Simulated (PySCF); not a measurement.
Compound: C6H7N.
SMILES: `Cc1cccnc1`

Theory: CAM-B3LYP/def2-SVPD in PySCF (dipole) on a GFN2-xTB geometry, gas phase.

Take the most abundant isotopes and a rigid rotor. 

(1) What are A, B and C (MHz)?

(2) What kind of rotor is it?

(3) What does the inertial defect say?

(4) Give the other two planar moments, Paa and Pbb, and the rms extents of the mass along the axes.

(5) Give the coordinates in the principal-axis frame, origin at the centre of mass.

(6) List the rotational levels J(Ka,Kc) to J = 5 (cm⁻¹).

(7) Predict some low-J microwave lines.

## Answers

(1) Ia = 87.47, Ib = 192.68, Ic = 277.02 u·Å²; 505379 MHz·u·Å²/I gives A = 5778, B = 2623, C = 1824 MHz.

(2) An asymmetric top; Ray's κ = -0.596.

(3) Not planar: Δ = Ic − Ia − Ib = -3.13 u·Å². For a rigid frame Δ = −2 Σ m c², so Σ m c² = 1.56 u·Å² lies off the ab plane, practically all of it from hydrogen. The atom farthest from that plane is 1.04 Å away.

(4) Paa = Σ m a² = (Ib + Ic − Ia)/2 = 191.11 and Pbb = Σ m b² = (Ia + Ic − Ib)/2 = 85.91 u·Å². With the mass M = 93.06 u, the rms extents √(P/M) along a, b and c are 1.43, 0.96, 0.13 Å.

(5) The sense of each axis is arbitrary; atoms in the order of the calculation.
```tsv
atom	mass (u)	a (Å)	b (Å)	c (Å)
C1	12.000	-2.436	-0.027	0.006
C2	12.000	-0.941	0.012	-0.009
C3	12.000	-0.244	1.215	-0.005
C4	12.000	1.141	1.200	0.002
C5	12.000	1.784	-0.029	0.005
N6	14.003	1.137	-1.181	0.002
C7	12.000	-0.183	-1.156	-0.006
H8	1.008	-2.806	-0.918	-0.495
H9	1.008	-2.851	0.854	-0.480
H10	1.008	-2.795	-0.045	1.036
H11	1.008	-0.783	2.152	-0.008
H12	1.008	1.707	2.119	0.003
H13	1.008	2.864	-0.100	0.008
H14	1.008	-0.666	-2.126	-0.008
```

(6) Above 0(0,0):
J = 1: 1(0,1) 0.1483, 1(1,1) 0.2536, 1(1,0) 0.2802
J = 2: 2(0,2) 0.4406, 2(1,2) 0.5236, 2(1,1) 0.6035, 2(2,1) 0.9192, 2(2,0) 0.9237
J = 3: 3(0,3) 0.8686, 3(1,3) 0.9261, 3(1,2) 1.0855, 3(2,2) 1.3643, 3(2,1) 1.3857, 3(3,1) 1.9596, 3(3,0) 1.9601
J = 4: 4(0,4) 1.4234, 4(1,4) 1.4586, 4(1,3) 1.7217, 4(2,3) 1.9542, 4(2,2) 2.0142, 4(3,2) 2.5606, 4(3,1) 2.5639, 4(4,1) 3.3837, 4(4,0) 3.3838
J = 5: 5(0,5) 2.0991, 5(1,5) 2.1185, 5(1,4) 2.5055, 5(2,4) 2.6860, 5(2,3) 2.8118, 5(3,3) 3.3134, 5(3,2) 3.3259, 5(4,2) 4.1353, 5(4,1) 4.1357, 5(5,1) 5.1932, 5(5,0) 5.1932
The levels of one J sum to (2J + 1)J(J + 1)(A + B + C)/3.

(7) The dipole components are |μa| = 1.59 D, |μb| = 1.94 D, |μc| = 0.04 D. Intensities carry the squares of the components, which stand as 0.67 : 1.00 : 0.00 (a : b : c). Some lines, for components of 0.1 D or more:

```
type  branch         J(Ka,Kc)    MHz  lower level (cm⁻¹)
   a       Q  4(2,2) ← 4(2,3)   1799               1.954
   b       Q  1(1,0) ← 1(0,1)   3953               0.148
   a       R  2(1,2) ← 1(1,1)   8096               0.254
   b       Q  3(2,1) ← 3(1,2)   9002               1.085
   b       Q  2(2,0) ← 2(1,1)   9598               0.604
   a       R  3(0,3) ← 2(0,2)  12831               0.441
   b       Q  3(2,2) ← 3(1,3)  13135               0.926
   b       R  4(0,4) ← 3(1,3)  14908               0.926
   a       R  4(2,3) ← 3(2,2)  17685               1.364
   a       R  4(3,2) ← 3(3,1)  18019               1.960
   b       Q  4(4,1) ← 4(3,2)  24676               2.561
```

GFN2-xTB frequencies: not computed here. Constants of a rigid frame at the computed geometry: no zero-point averaging, no centrifugal distortion. A rigid rotor knows nothing of internal rotation, which can split or shift real lines. Quadrupole hyperfine structure (14N) is left out.

Run time: the TDDFT CAM-B3LYP/def2-SVPD run behind this (14 atoms in its input) took 25 s on one thread (processor not recorded).
